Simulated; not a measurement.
Relative stability

The two ends of one reaction step of CH$_{6}$AlFOS, singlet (PBE0-D4/def2-TZVP).

A:

```
11
angstrom
Al -0.1176 -0.4242 0.4067
S 0.8855 1.9511 0.1600
C -1.4665 -0.4420 -0.9878
F -0.5624 -0.1623 1.9974
H 2.0578 1.4570 -0.2739
O 1.3343 -1.3013 0.1727
H 1.2779 1.9467 1.4453
H -1.0175 -0.3423 -1.9805
H -2.0227 -1.3844 -0.9830
H -2.1942 0.3648 -0.8649
H 1.8255 -1.6631 0.9080
```

B:

Al1  (-0.187, 0.192, 0.352)
S2  (0.816, 2.174, 0.110)
C3  (-1.474, -0.379, -0.980)
F4  (-0.349, -0.293, 1.947)
H5  (2.156, -0.205, -0.037)
O6  (1.471, -0.884, 0.074)
H7  (1.120, 2.253, 1.418)
H8  (-1.119, -0.175, -1.994)
H9  (-1.680, -1.452, -0.911)
H10  (-2.426, 0.144, -0.860)
H11  (1.672, -1.376, 0.880)
(Å)

Program: an electronic-structure code. Basis: def2-TZVPP. Cores are frozen in the correlated methods. B3LYP uses VWN-RPA correlation.

(1) Which structure is lower at CCSD(T), and by how much? (To be estimated.)

No T1 diagnostic of these runs exceeds 0.012.

Answers

(1) Computed: B, by 21.3 kJ/mol (electronic energy, against the other). By their contacts, A is CH₆AlFOS ([CH3][Al]([OH])([F])[SH2]) and B is CH₆AlFOS ([CH3][Al]([OH2])([F])[SH]).

All methods give the same order:

```csv
method,E(B) − E(A) (kJ/mol)
SPW92,-30.3
PBE-D4,-23.0
BLYP-D4,-12.2
r2SCAN-D4,-23.7
B97M-V,-25.3
PBE0-D4,-27.4
B3LYP-D4,-16.8
r2SCAN0-D4,-27.1
BHLYP-D4,-21.0
CAM-B3LYP-D4,-17.8
wB97X-V,-21.5
wB97M-V,-23.3
B2PLYP,-18.4
PBE-QIDH,-27.9
RPA on PBE,-14.5
HF,-22.4
MP2,-22.2
CCSD,-20.7
CCSD(T),-21.3
```

Labels in which every atom is bracketed show which atoms are joined, not bond orders.

For scale, one of the runs: CCSD(T)/def2-TZVPP, 261 basis functions, launched by `dft run in.yaml --threads 8 --pin off --events-out ev --progress --plain --max-ram 19148MiB`. The run took 21 s on 8 CPU threads of an Intel Xeon 6975P-C (shared host), with 6.6 GiB of host memory at its peak.
